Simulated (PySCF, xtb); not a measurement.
B(F)(Me)2(NH3) (C₂H₉BFN), SMILES FB(C)C.N (of its parts, which are bonded in the computed structure), neutral, multiplicity 1.

Harmonic wavenumbers (cm⁻¹) from xtb with GFN2-xTB at its own minimum, in rising order: 80, 136, 149, 241, 244, 297, 355, 361, 522, 676, 677, 708, 820, 853, 858, 953, 1109, 1112, 1197, 1398, 1406, 1475, 1490, 1511, 1516, 1524, 1530, 3009, 3012, 3017, 3022, 3052, 3056, 3415, 3429, 3455.

Question: What does B3LYP-D3(BJ)/def2-SVP in PySCF give at its own minimum? (Estimate from the structure and the level; the computed values follow.)

Answer: 158, 188, 206, 252, 258, 319, 365, 381, 498, 692, 704, 782, 783, 844, 854, 981, 1140, 1181, 1261, 1328, 1328, 1437, 1450, 1452, 1461, 1609, 1619, 2995, 2999, 3062, 3065, 3086, 3090, 3445, 3562, 3579. Paired by order, the mean absolute difference is 45 cm⁻¹ and the zero-point energies are 73.9 and 74.9 kcal/mol.
